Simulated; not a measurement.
A set of 12 reactions (hydrolysis), with CCSD(T)/CBS values in kJ/mol:

```tsv
reaction	ΔE
`[SH][In]([Cl])[Cl]` + H₂O → `[OH][In]([Cl])[Cl]` + H₂S	68.8
`B[S][GaH][Cl]` + H₂O → `[OH][GaH][Cl]` + `BS`	19.0
`O[BH][GeH3]` + H₂O → `OBO` + GeH₄	-146.3
`C[N](C)[Hf]([Br])([N](C)C)[N](C)C` + H₂O → `C[N](C)[Hf]([OH])([N](C)C)[N](C)C` + HBr	73.3
`Cl[Si](Cl)(Br)Br` + H₂O → `O[Si](Cl)(Br)Br` + HCl	-12.9
`[CH3][Ge][NH2]` + H₂O → `[NH2][Ge][OH]` + CH₄	-94.4
`CO[Si@H](O)C[Si@@H](Cl)OC` + H₂O → `CO[SiH](O)O` + `CO[SiH](C)Cl`	-98.1
`C#C/N=C/O` + H₂O → `C#CO` + `N=CO`	53.7
`CC(F)CF` + H₂O → `OC(F)CF` + CH₄	11.8
`BN[SiH](F)F` + H₂O → `O[SiH](F)F` + `BN`	-55.4
`S[SiH2]S` + H₂O → `O[SiH2]S` + H₂S	-38.4
`CCBCN` + H₂O → `CCBO` + CH₃NH₂	-135.4
```

Computed with an electronic-structure code on PBE0-D4/def2-TZVP structures; ΔE is electronic, products minus reactants. CCSD(T)/CBS is the MP2 limit (def2-TZVPP, def2-QZVPP) plus CCSD(T) − MP2 in def2-TZVPP, frozen cores. This one scheme is used for every species. Functionals use def2-TZVPP. B3LYP here is the variant with VWN-RPA as its local correlation; programs differ in this. def2 core potentials past Kr. For Br, Ga, Ge, Hf, In outer-core shells are correlated without core-valence functions, which leaves a few kJ/mol of doubt a bond. Scalar relativity is left out up to krypton. Each species was taken in one conformer, which may not be the lowest.

(1) Give the mean, mean absolute and largest difference (level minus CCSD(T)/CBS, kJ/mol) for: r2SCAN-D4, ωB97X-V, ωB97M-V, B2PLYP, PBE, PBE0, B3LYP, SCS-MP2/def2-TZVPP, CCSD/def2-TZVPP, CCSD(T)/def2-TZVPP, HF/def2-QZVPP, MP2/def2-QZVPP, HF/CBS(def2), CCSD/CBS(def2). (Best estimate.)

The largest T1 diagnostic in the set is 0.015, for `C#C/N=C/O` (customary mark 0.02).

CCSD(T)/CBS is a level of theory with its own doubt, and the functionals carry their triple-zeta basis error, so these figures describe this set and don't rank the functionals.

## Answers

(1) The program gave:
| level | mean | mean absolute | largest |
| --- | --- | --- | --- |
| r2SCAN-D4 | -5.9 | 6.1 | -13.7 |
| ωB97X-V | -7.2 | 7.2 | -11.5 |
| ωB97M-V | -5.9 | 5.9 | -10.2 |
| B2PLYP | -9.1 | 9.1 | -12.6 |
| PBE | -4.2 | 5.3 | -13.4 |
| PBE0 | -2.9 | 4.2 | -10.2 |
| B3LYP | -11.7 | 11.7 | -17.6 |
| SCS-MP2/def2-TZVPP | -5.8 | 5.8 | -9.7 |
| CCSD/def2-TZVPP | -5.7 | 5.7 | -8.9 |
| CCSD(T)/def2-TZVPP | -4.2 | 4.2 | -6.7 |
| HF/def2-QZVPP | -15.3 | 15.3 | -29.6 |
| MP2/def2-QZVPP | 1.0 | 2.7 | 6.6 |
| HF/CBS(def2) | -15.3 | 15.3 | -29.7 |
| CCSD/CBS(def2) | -1.5 | 1.7 | -3.8 |

Wall-clock times of runs on species here (2 to 30 atoms): PBE0-D4/def2-TZVPP single point (35 runs), 0.2 to 5.5 s each on 2 to 11 threads, plus one NVIDIA H100 GPU for 3 of the runs; wB97X-V/def2-TZVPP single point (35 runs), 0.45 to 15 s each on 2 to 11 threads, plus one NVIDIA H100 GPU for 3 of the runs; MP2/def2-QZVPP single point (23 runs), 4.9 to 45 s each on 2 to 11 threads, plus one NVIDIA H100 GPU for 3 of the runs; PBE0-D4/def2-TZVP vibrational analysis (30 runs), 0.8 s to 4 min each on 2 to 4 threads. They ran on various AMD EPYC, Arm Neoverse and Intel Xeon processors (where recorded). Some hosts and some GPUs were shared with other jobs. The program was a development build.
